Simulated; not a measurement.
All-electron atom: Ir II in [Xe] 4f14 5d(up 4, down 4) (spins set by hand, not the high-spin state).

Calculated with a radial shooting solver on a logarithmic mesh with Libxc functionals: scalar-relativistic Kohn-Sham, PBE, spin-polarised, spherical densities, finite nucleus; Fermi nuclear charge, rms radius 5.4032 fm.

Energy parts (hartree):
part                       energy
total                 -17823.7858
kinetic                19806.7974
electron-nucleus      -44205.5986
Hartree                 6920.9649
exchange-correlation    -345.9495

Orbitals (lengths in bohr, moments of r in powers of bohr; r(max) is where P^2 peaks; r(90%) holds 90 % of the orbital's charge):
1s: occ. 2; eigenvalue (hartree) -2796.836; <r^2> 0.0004196; r(90%) 0.0318; <r> 0.01744; r(max) 0.01082
2s: occ. 2; eigenvalue (hartree) -489.4516; <r^2> 0.006419; r(90%) 0.114; <r> 0.07362; r(max) 0.06230
2p: occ. 6; eigenvalue (hartree) -425.3605; <r^2> 0.005363; r(90%) 0.108; <r> 0.06624; r(max) 0.05138
3s: occ. 2; eigenvalue (hartree) -114.6291; <r^2> 0.04149; r(90%) 0.279; <r> 0.1905; r(max) 0.1757
3p: occ. 6; eigenvalue (hartree) -95.87825; <r^2> 0.04244; r(90%) 0.286; <r> 0.1913; r(max) 0.1745
3d: occ. 10; eigenvalue (hartree) -75.20403; <r^2> 0.03516; r(90%) 0.269; <r> 0.1733; r(max) 0.1421
4s: occ. 2; eigenvalue (hartree) -24.60514; <r^2> 0.2023; r(90%) 0.607; <r> 0.4234; r(max) 0.3973
4p: occ. 6; eigenvalue (hartree) -18.45295; <r^2> 0.2307; r(90%) 0.654; <r> 0.4505; r(max) 0.4175
4d: occ. 10; eigenvalue (hartree) -10.88696; <r^2> 0.2647; r(90%) 0.715; <r> 0.4784; r(max) 0.4262
4f: occ. 14; eigenvalue (hartree) -2.47898; <r^2> 0.3516; r(90%) 0.869; <r> 0.5355; r(max) 0.3951
5s: occ. 2; eigenvalue (hartree) -3.79676; <r^2> 1.079; r(90%) 1.40; <r> 0.9801; r(max) 0.8912
5p: occ. 6; eigenvalue (hartree) -2.21614; <r^2> 1.470; r(90%) 1.66; <r> 1.139; r(max) 1.005
5d: occ. 8; eigenvalue (hartree) -0.48794; <r^2> 3.563; r(90%) 2.72; <r> 1.725; r(max) 1.313

The highest occupied level is 5d at -13.278 eV. The electron density at the nucleus is 1.948e+06 e/bohr^3 (large components only).

Cost: the calculation behind this took 0.36 s of wall time on one thread (processor not recorded).
